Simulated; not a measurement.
Values are calculated unless marked as measured or tabulated.
Tm LIV, 16 electrons, occupied as [Ne] 3s2 3p4.

Code: a radial shooting solver on a logarithmic mesh with Libxc functionals. Model: Dirac Kohn-Sham, BLYP, spin-unpolarised, spherical densities, point nucleus; open shells are shared between the two j in proportion to 2j + 1.

Energy parts (hartree):
total: -10711.1518
kinetic: 12114.0138
electron-nucleus: -23858.6373
Hartree: 1187.4825
exchange-correlation: -154.0108

Orbitals (lengths in bohr, moments of r in powers of bohr; <r^-3> diverges for s and p1/2; r(max) is where P^2 peaks; r(90%) holds 90 % of the orbital's charge):
orbital,occ.,eigenvalue (hartree),r(max),r(90%),<r^-3>
1s1/2,2,-2318.390,0.01261,0.0363,-
2s1/2,2,-503.5869,0.07169,0.130,-
2p1/2,2,-487.9762,0.05372,0.114,-
2p3/2,4,-451.1474,0.05993,0.124,13120
3s1/2,2,-198.8093,0.1932,0.296,-
3p1/2,1.33333,-193.0113,0.1802,0.285,-
3p3/2,2.66667,-183.4975,0.1912,0.300,3552

The highest occupied level is 3p3/2 at -4993.2 eV. Summed over all electrons, <r^2> = 0.3350 bohr^2, which gives a Langevin (diamagnetic) susceptibility term of -0.265 x 10^-6 cm^3/mol.

Run on one thread of a shared host, so times are rough (Arm Neoverse V2): 0.05 s of CPU time, 0.05 s wall, 13 iterations on 2476 mesh points.
